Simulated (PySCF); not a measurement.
**Es: excitation energy**

Es [Rn] 5f11 7s2 (high-spin determinant) → Es [Rn] 5f10 7s2 7p1 (high-spin determinant), as a difference of total energies. All numbers are calculated (PySCF 2.14, the spin-free X2C one-electron Hamiltonian (Gaussian nucleus), in cc-pVDZ-X2C (9s8p6d4f1g, 100 functions)). Correlated levels: valence: [Xe] 4f14 5d10 frozen; valence and next inner shell: [Kr] 4d10 4f14 frozen. The calculations carry no spin-orbit coupling.

| method | excitation energy (eV) |
| --- | --- |
| UHF | 1.762 |
| LDA | 5.400 |
| PBE | 5.078 |
| PBE0 | 4.452 |
| r2SCAN | 4.563 |
| MP2 (valence) | 4.681 |
| SCS-MP2 (valence) | 4.472 |
| MP2 (valence and next inner shell) | 4.664 |
| SCS-MP2 (valence and next inner shell) | 4.368 |

Problem. How much does correlation contribute at MP2 (valence and next inner shell)?

Solution. 4.664 − (1.762) = 2.902 eV, measured against UHF.

A first-order spin-orbit estimate (lowest level to lowest level, LS coupling) adds 0.135 eV.

The basis was made for the ground configuration and has no added diffuse functions, so the excitation energy can come out too high.

One determinant can mix LS terms or lose the atom's symmetry, so its energy needn't be that of a pure term.
